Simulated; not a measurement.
Reactions of C₂H₈BFSi (`CBC[SiH2]F`).

Calculated with an electronic-structure code (gas phase, PBE0-D4/def2-TZVP geometries, no zero-point term in ΔE). CBS: MP2 limit from def2 TZ/QZ plus the TZ coupled-cluster correction, frozen cores. This one scheme is used for every species. Functionals use def2-TZVPP. Triplets are unrestricted, without spin–orbit coupling. Elements past krypton have def2 core potentials. For Ga, Ge, Te outer-core shells are correlated without core-valence functions, which leaves a few kJ/mol of doubt a bond. Scalar relativity is left out up to krypton. One conformer a species, not always the lowest.

```csv
reaction,ωB97X-V (kJ/mol),ωB97M-V (kJ/mol),CCSD(T)/CBS(def2) (kJ/mol)
`CBC[SiH2]F` → `CB[SiH](C)F`,46,51,48
`CBC[SiH2]F` → `BC[SiH2]F` + `[CH2]` (triplet),499,494,489
`CBC[SiH2]F` + `N[SiH](O)F` → `CBO[SiH](N)F` + `C[SiH2]F`,-119,-119,-118
`CBC[SiH2]F` + `[SiH3]S` → `CBS[SiH3]` + `C[SiH2]F`,-71,-70,-74
`CBC[SiH2]F` + `O[SiH2][SiH3]` → `CBO[SiH2][SiH3]` + `C[SiH2]F`,-121,-121,-121
`CBC[SiH2]F` + H₂Te → `F[SiH2]C[TeH]` + `BC`,63,65,55
`CBC[SiH2]F` + `C#[C][GeH3]` → `F[SiH2]C#[C][GeH3]` + `CBC`,-18,-17,-20
`CBC[SiH2]F` + `O[SiH2][SiH3]` → `F[SiH2]O[SiH2][SiH3]` + `CBC`,-109,-108,-110
`CBC[SiH2]F` → `CB(F)C[SiH3]`,-17,-17,-12
`CBC[SiH2]F` + `[CH3][GaH][F]` → `C[BH][GaH][CH3]` + `FC[SiH2]F`,267,271,270
```

Largest T1 diagnostic: 0.013, for `[CH3][GaH][F]`.

Wall times of runs on species here (3 to 14 atoms): PBE0-D4/def2-TZVPP single point (22 runs), 0.25 to 8.5 s each on 2 to 4 threads, plus one NVIDIA H100 GPU for one of the runs; PBE0-D4/def2-TZVP vibrational analysis (17 runs), 1.5 s to 9 min each on 2 to 4 threads. They ran on various AMD EPYC, Arm Neoverse and Intel Xeon processors (where recorded). Some hosts and some GPUs were shared with other jobs. The program was a development build.
